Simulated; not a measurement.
Species: Th4+. Configuration: [Rn].

Method: Dirac Kohn-Sham, BLYP, spin-unpolarised, spherical densities, point nucleus; computed with a radial shooting solver on a logarithmic mesh with Libxc functionals.

Energy parts (eV):
| part | energy |
|---|---|
| total | -722065.35 |
| kinetic | 875934.69 |
| electron-nucleus | -1852754.97 |
| Hartree | 267268.33 |
| exchange-correlation | -12513.39 |

Orbitals (lengths in bohr, moments of r in powers of bohr; r(max) is where P^2 peaks):
| orbital | occ. | eigenvalue (eV) | r(max) | small-component weight |
|---|---|---|---|---|
| 1s1/2 | 2 | -109859.4 | 0.008434 | 1.21e-01 |
| 2s1/2 | 2 | -20375.72 | 0.05016 | 2.84e-02 |
| 2p1/2 | 2 | -19630.80 | 0.03601 | 2.85e-02 |
| 2p3/2 | 4 | -16195.05 | 0.04469 | 2.43e-02 |
| 3s1/2 | 2 | -5130.057 | 0.1414 | 9.73e-03 |
| 3p1/2 | 2 | -4792.706 | 0.1311 | 9.67e-03 |
| 3p3/2 | 4 | -4005.757 | 0.1484 | 8.44e-03 |
| 3d3/2 | 4 | -3468.931 | 0.1144 | 8.33e-03 |
| 3d5/2 | 6 | -3307.544 | 0.1190 | 8.02e-03 |
| 4s1/2 | 2 | -1314.011 | 0.3153 | 3.49e-03 |
| 4p1/2 | 2 | -1163.296 | 0.3116 | 3.39e-03 |
| 4p3/2 | 4 | -960.4437 | 0.3455 | 2.92e-03 |
| 4d3/2 | 4 | -719.6211 | 0.3337 | 2.71e-03 |
| 4d5/2 | 6 | -682.1293 | 0.3436 | 2.59e-03 |
| 4f5/2 | 6 | -366.2255 | 0.2941 | 2.25e-03 |
| 4f7/2 | 8 | -356.6675 | 0.2984 | 2.20e-03 |
| 5s1/2 | 2 | -314.9211 | 0.6605 | 1.09e-03 |
| 5p1/2 | 2 | -257.5786 | 0.6817 | 1.00e-03 |
| 5p3/2 | 4 | -210.9981 | 0.7535 | 8.43e-04 |
| 5d3/2 | 4 | -127.2828 | 0.8213 | 6.58e-04 |
| 5d5/2 | 6 | -120.4246 | 0.8452 | 6.23e-04 |
| 6s1/2 | 2 | -77.8695 | 1.408 | 2.75e-04 |
| 6p1/2 | 2 | -60.9625 | 1.534 | 2.26e-04 |
| 6p3/2 | 4 | -52.5341 | 1.708 | 1.84e-04 |

The highest occupied level is 6p3/2 at -52.534 eV. Summed over all electrons, <r^2> = 47.49 bohr^2, which gives a Langevin (diamagnetic) susceptibility term of -37.6 x 10^-6 cm^3/mol. The density falls to 0.001 e/bohr^3 at r = 3.52 bohr. For comparison, the ionisation energy in NIST's Atomic Spectra Database is 58 eV (theoretical). In exact Kohn-Sham theory the highest level is minus the ionisation energy, but local and semilocal functionals leave it too shallow, through self-interaction and a potential that decays too fast; potentials with the right tail come closer.

The calculation behind this needed 0.18 s on one thread (processor not recorded).
